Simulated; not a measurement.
Molecule: C₂H₉P₂Si, net charge -1, singlet state. It need not be the lowest isomer of its formula. Whether it binds its extra electron was not tested at this geometry. 
Geometry from a B3LYP-D3(BJ)/def2-TZVP optimisation:
SMILES: C[Si](C)([PH-])P
```xyz
14

C     -1.1863    -0.5569    -1.5948
Si     0.0833    -0.1901    -0.2223
C      1.7259     0.1792    -1.1252
P      0.0780    -1.7694     1.2596
P     -0.5014     2.0051     0.3606
H     -1.1984     0.2307    -2.3531
H     -2.1916    -0.6462    -1.1765
H     -0.9421    -1.5052    -2.0809
H      2.0664    -0.7239    -1.6383
H      2.4986     0.4595    -0.4050
H      1.6273     0.9878    -1.8573
H      1.1649    -1.1780     1.9786
H     -1.5390     1.6493     1.2617
H      0.4629     2.1190     1.3988
```
Charge -1, spin multiplicity 1.

Basis-set convergence of Hartree-Fock and CCSD(T) correlation energies (hartree) with the program. Cores are frozen in the correlated levels unless marked. No spin-orbit coupling. No relativistic terms.

| basis | functions | E(HF) | E(corr, CCSD(T)) |
|---|---|---|---|
| aug-cc-pV(D+d)Z | 223 | -1051.45099 | -0.80099 |
| aug-cc-pV(T+d)Z | 464 | (withheld) | (withheld) |

Task: Some entries are withheld; supply them.

Result: 
- aug-cc-pV(T+d)Z, E(HF): -1051.50583
- aug-cc-pV(T+d)Z, E(corr, CCSD(T)): -0.94350
